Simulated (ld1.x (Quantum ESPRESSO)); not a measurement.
astatine: one change to a PAW potential, before and after

| Quantity | Value |
| --- | --- |
| Element | astatine |
| Generator | ld1.x (Quantum ESPRESSO) 7.5 |
| Type | PAW |
| Functional | PBE |
| Relativity | scalar-relativistic |
| Frozen core | [Kr] 4d10 4f14 |
| Valence charge | 25 |
| Reference configuration | 5s2 5p6 5d10 6s2 6p3 (charge +2) |
| Partial waves | 5s (bound): rcut 1.10, rcutus 1.25 bohr; 6s (bound): rcut 1.10, rcutus 1.25 bohr; 5p (bound): rcut 1.15, rcutus 1.40 bohr; 6p (bound): rcut 1.15, rcutus 1.40 bohr; 5d (bound): rcut 1.10, rcutus 1.50 bohr; 5d channel at -2.65 Ry: rcut 1.10, rcutus 1.50 bohr |
| Local potential | all-electron potential smoothed inside 1.30 bohr (lloc = -2) |
| Core correction | a·sin(br)/r model core, default radius (ld1.x builds one for every PAW set, though the input has nlcc=.false.) |
| Augmentation charge | BESSEL, radius 1.25 bohr |

All-electron outer shells of the reference configuration (PBE, scalar-relativistic, ld1.x):

```json
{"shell": "4f", "level (eV)": "-213.73", "outermost node (bohr)": "–", "outermost maximum (bohr)": "0.33"}
{"shell": "5s", "level (eV)": "-205.69", "outermost node (bohr)": "0.43", "outermost maximum (bohr)": "0.74"}
{"shell": "5p", "level (eV)": "-135.97", "outermost node (bohr)": "0.46", "outermost maximum (bohr)": "0.82"}
{"shell": "5d", "level (eV)": "-58.65", "outermost node (bohr)": "0.49", "outermost maximum (bohr)": "0.97"}
{"shell": "6s", "level (eV)": "-37.24", "outermost node (bohr)": "0.93", "outermost maximum (bohr)": "1.68"}
{"shell": "6p", "level (eV)": "-23.07", "outermost node (bohr)": "1.07", "outermost maximum (bohr)": "2.08"}
```

Change: local potential all-electron potential smoothed inside 0.95 bohr (lloc = -1).

Cutoffs: the cutoffs (Ry, on a coarse ladder) from which the occupation-weighted sum of valence levels, in a spherical-Bessel basis at the reference potential, stays within 10 and 1 mRy of its value at 400 Ry; they do not see the model core or the augmentation charge, which bear on the density cutoff. Errors are all-electron minus pseudo energies relative to the spin-unpolarised reference configuration.

Task: What does the change do?

Result: A bound ghost appears in f, which as a rule spoils a file; of the 7 tests that both files solve, the error grows in 2 and shrinks in 2 by more than 15 % and 0.3 meV (median size 12.1 → 13.9 meV). A state that the projectors do not describe sees the local part alone, so a deeper or shallower local part can create or remove a ghost.

| quantity | base | changed |
| --- | --- | --- |
| cutoffs, loose and tight | 80 Ry, 140 Ry | not determined |
| bound ghosts | none | f (s, p not tested, overlap not positive) |
| error for 5s2 5p6 5d10 6s2 6p5, meV [ΔE -29.19 eV] | +13 | +14 |
| error for 5s2 5p6 5d10 6s2 6p4, meV [ΔE -18.70 eV] | +8.3 | +8.8 |
| error for 5s2 5p6 5d10 6s2 6p2, meV [ΔE 27.63 eV] | -12 | -11 |
| error for 5s2 5p6 5d9 6s2 6p5, meV [ΔE 17.18 eV] | -3.3 | +49 |
| error for 5s2 5p6 5d9 6s2 6p6, meV [ΔE 5.56 eV] | +1.8 | +110 |
| error for 5s2 5p6 5d10 6s2 6p1, meV [ΔE 64.74 eV] | -29 | -21 |
| error for 5s2 5p6 5d10 6s1 6p6, meV [ΔE -16.32 eV] | +16 | +12 |
| s: phases at 1.65 bohr within 0.05 rad from the reference energy up to (Ry; the scan ends near 5) | to the end of the scan | to the end of the scan |
| p: phases at 1.65 bohr within 0.05 rad from the reference energy up to (Ry; the scan ends near 5) | to the end of the scan | to the end of the scan |
| d: phases at 1.65 bohr within 0.05 rad from the reference energy up to (Ry; the scan ends near 5) | to the end of the scan | to the end of the scan |
| lowest overlap eigenvalue by channel | s 0.18, p 0.11, d 0.68 | s -0.01, p -0.01, d 0.69 |

Changed file: the overlap operator is not positive definite in a basis up to 400 Ry (lowest eigenvalue s -0.01, p -0.01), so the file is unfit for use: the generalised eigenproblem breaks down once the basis is large enough, and its test numbers describe a broken file. A true bound ghost makes a file unfit for plane-wave use even where its test errors are small: the radial tests pick states by their node count and pass the ghost by.

Time and hardware: of two timed runs behind this, the shorter took 4.3 s of wall time and the longer 5.4 s, on one thread (processor not recorded).
